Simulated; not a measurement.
Consider the ligand exchange at the Se–Ga bond: `C[Se][GaH][F]` + `[SiH3][SeH]` → `C[Se][Se][SiH3]` + `[F][GaH2]`.

Gas-phase electronic energies from the program, PBE0-D4/def2-TZVP geometries. CCSD(T)/CBS adds triple-zeta CCSD(T) − MP2 to the extrapolated MP2 energy (def2 sets, frozen cores). For Ga, Se outer-core shells are correlated without core-valence functions, which leaves a few kJ/mol of doubt a bond. Scalar relativity is left out up to krypton. Each species was taken in one conformer, which may not be the lowest.

| species | CCSD(T)/CBS(def2) energy (Eh) |
| --- | --- |
| `C[Se][GaH][F]` | -4464.97288 |
| `[SiH3][SeH]` | -2692.20088 |
| `C[Se][Se][SiH3]` | -5132.18229 |
| `[F][GaH2]` | -2024.95631 |

Problem. Work out ΔE.

Solution. ΔE = (-5132.18229) + (-2024.95631) − (-4464.97288) − (-2692.20088) = 0.03516 Eh = +0.96 eV.

Problem. What do rigid-rotor, harmonic-oscillator terms from PBE0-D4/def2-TZVP frequencies (298.15 K, 1 bar) make of the CCSD(T)/CBS value? (Best estimate.)

Solution. Computed: ΔZPE = -0.03 eV, ΔH = +0.93 eV, ΔS = -13 J/(mol·K), ΔG = +0.97 eV.

Largest T1 diagnostic among the species: 0.014.

At CCSD(T), def2-SVP lies +0.11 eV from the extrapolated value and def2-TZVPP +0.03 eV. From BLYP to BHLYP (50 % exact exchange), in def2-TZVPP and without D4, ΔE moves by +0.09 eV.

Wall times of runs on species here (4 to 10 atoms): PBE0-D4/def2-TZVPP single point (4 runs), 1.4 to 4.1 s each; CCSD(T)/def2-SVP single point (4 runs), 0.95 to 12 s each; PBE0-D4/def2-TZVP vibrational analysis (4 runs), 27 s to 3 min each; CCSD(T)/def2-TZVPP single point (4 runs), 6.5 s to 4.2 min each. They ran on 2 to 4 threads (processor not recorded). The program was a development build.
